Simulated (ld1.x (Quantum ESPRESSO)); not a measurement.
## An odd input for ld1.x (Quantum ESPRESSO) 7.5 (Np)

Command:

```bash
ld1.x < Np.in > Np.out
```

Input:

```
&input
   title='Np', zed=93., rel=1, dft='REVPBE', iswitch=3,
   config='[Rn] 5f4 6d1 7s1 7p1',
   nld=4, rlderiv=3.75, eminld=-4.0, emaxld=5.0, deld=0.02
 /
 &inputp
   pseudotype=2, tm=.true., lloc=0,
   nlcc=.true., rcore=1.15,
   file_pseudopw='Np.UPF', file_wfcaegen='ae.wfc', file_wfcncgen='nc.wfc', file_beta='beta', file_chi='chi'
 /
4
6P  2  1   6.00   0.00  2.60  2.60  0.0
6D  3  2   1.00   0.00  3.45  3.45  0.0
5F  4  3   4.00   0.00  1.40  1.40  0.0
7S  1  0   1.00   0.00  2.70  2.70  0.0
 &test
   configts(1)='6p6 6d1 7s1 7p1'
 /
```

This is an input that runs to its end, with one change: 5f left out of the test configuration. The unchanged file is no sound one. ld1.x takes every shell without a wave as core, so the model core holds the 7p electrons as well and exchange and correlation see them twice. This cancels in the reference configuration, but the file is broken for other ones, and its errors say nothing about a proper core correction.

**Question.** How does the run end?

**Answer.** The program runs through. The occupied levels of the test differ from the all-electron ones by at most 0.01431 Ry (unchanged input: 0.01431 Ry). The valence charge becomes 9 in place of 13, so this is not the intended potential.

```

     Etot =  -57535.501703 Ry,  -28767.750851 Ha, -782810.379843 eV
     Etotps =   -64.703999 Ry,     -32.351999 Ha,    -880.342748 eV

     Ekin =      12.675660 Ry,       6.337830 Ha,     172.461135 eV
     Encl =     -50.198954 Ry,     -25.099477 Ha,    -682.991559 eV
     Ehrt =      30.140213 Ry,      15.070107 Ha,     410.078493 eV
     Ecxc =     -32.004891 Ry,     -16.002446 Ha,    -435.448729 eV
     (Ecc =     -23.705096 Ry,     -11.852548 Ha,    -322.524265 eV)
     Epseu=     -25.316027 Ry,     -12.658013 Ha,    -344.442089 eV

     ---------------------- End of pseudopotential test ----------------------
```

Cost: of two timed runs behind this, the shorter needed 1 s of wall time and the longer 2.8 s, on one thread (processor not recorded).
